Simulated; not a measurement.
Reactions of C$_{2}$H$_{5}$AlO, SMILES `[CH2]1O[CH2][AlH]1`.

Computed with an electronic-structure code on PBE0-D4/def2-TZVP structures; ΔE is electronic, products minus reactants. CCSD(T)/CBS is the MP2 limit (def2-TZVPP, def2-QZVPP) plus CCSD(T) − MP2 in def2-TZVPP, frozen cores. This one scheme is used for every species, atoms too. Open shells (•) are unrestricted, without spin–orbit coupling. Spin–orbit coupling would lower the free atoms: a little for Al, C, O. One conformer a species, not always the lowest. Close contacts that the SMILES don't draw, and that count in the energies: Al···O 2.40 Å in `[CH2]1O[CH2][AlH]1`.

Order these by ΔE at CCSD(T)/CBS, lowest first. (An estimate is asked.)
A. `[CH2]1O[CH2][AlH]1` → `C=C[O][AlH2]`
B. `[CH2]1O[CH2][AlH]1` → `[CH3][Al]1[CH2][O]1`
C. `[CH2]1O[CH2][AlH]1` → Al• + 2 C• + 5 H• + O•
D. `[CH2]1O[CH2][AlH]1` → `C=[CH][AlH][OH]`
E. `[CH2]1O[CH2][AlH]1` → `C[CH]1[O][AlH]1`
F. `[CH2]1O[CH2][AlH]1` → `O/C=[CH]\[AlH2]`
G. `[CH2]1O[CH2][AlH]1` → `C=[C](O)[AlH2]`

D (-276.9 kJ/mol), A (-202.5 kJ/mol), B (-142.0 kJ/mol), E (-103.5 kJ/mol), F (-91.1 kJ/mol), G (-66.3 kJ/mol), C (+3149.8 kJ/mol).

Largest T1 diagnostic: 0.018, for Al•.

Wall-clock times of runs on species here (9 atoms): PBE0-D4/def2-TZVPP single point (7 runs), 2.3 to 12 s each; PBE0-D4/def2-TZVP vibrational analysis (7 runs), 95 s to 6.6 min each. They ran on 2 threads of various AMD EPYC and Arm Neoverse processors. The hosts were shared with other jobs. The program was a development build.
